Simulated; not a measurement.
The numbers below are computed, except where a source is named.
Species: K VIII. Configuration: [He] 2s2 2p5.75 3s2 4s0.25 (fractional occupations, a model configuration). Code: a radial shooting solver on a logarithmic mesh with Libxc functionals. Model: non-relativistic Kohn-Sham, PW91, spin-polarised, spherical densities, point nucleus; open shells are filled with parallel spins first.

Local quantities along the radius. ELF = 1/(1 + alpha^2) is the electron localisation function; alpha = (tau - tau_W)/tau_unif compares the Pauli kinetic energy density with that of the uniform gas (summed over spins); -r V(r) is the screened charge that the Kohn-Sham potential of spin up presents (atomic units).

r (bohr)    ELF    alpha  -r V(r)
0.002645  1.000  0.01043    18.90
0.003389  1.000  0.01084    18.86
0.004343  1.000  0.01138    18.80
0.00561   1.000  0.01214    18.74
0.00719   1.000  0.01317    18.65
0.009213  1.000  0.01462    18.54
0.01181   1.000  0.01672    18.40
0.01513   1.000  0.01988    18.22
0.01954   0.999  0.02504    17.99
0.02504   0.999  0.03343    17.70
0.03209   0.998  0.04847    17.35
0.04113   0.994  0.07794    16.93
0.0527    0.980   0.1421    16.41
0.06808   0.915   0.3046    15.79
0.08724   0.670   0.7014    15.10
0.1118    0.321    1.456    14.31
0.1433    0.234    1.810    13.43
0.1851    0.441    1.126    12.52
0.2371    0.739   0.5944    11.61
0.3039    0.857   0.4077    10.70
0.3894    0.850   0.4196    9.863
0.499     0.612   0.7970    9.158
0.6446    0.133    2.556    8.581
0.826     0.167    2.236    8.201
1.059     0.777   0.5361    8.006
1.356     0.645   0.7421    7.741
1.738     0.064    3.812    7.568
2.245     0.132    2.562    7.457
2.877     0.770   0.5464    7.312
3.687     0.980   0.1424    7.553
4.725     0.996  0.06318    7.035

On this mesh the ELF has minima near r = 0.14, 0.73, 2.0 bohr, which separate the shells, and maxima near 0.35 (0.87), 1.2 (0.85).

Self-consistent cycle (total energy in hartree, residual of the potential): 1: -577.209012, 1e+01; 2: -579.070136, 6e+00; 3: -580.407060, 2e-01; 4: -580.409527, 1e-01; 5: -580.410247, 1e-02; 6: -580.410252, 3e-04; 7: -580.410252, 7e-05; 8: -580.410252, 2e-06; 9: -580.410252, 1e-06; 10: -580.410252, 5e-07; 11: -580.410252, 7e-08; 12: -580.410252, 8e-09; 13: -580.410252, 3e-09.

Timing: the run behind this took 0.15 s of wall time on one thread of Arm Neoverse N1. The host was shared with other jobs.
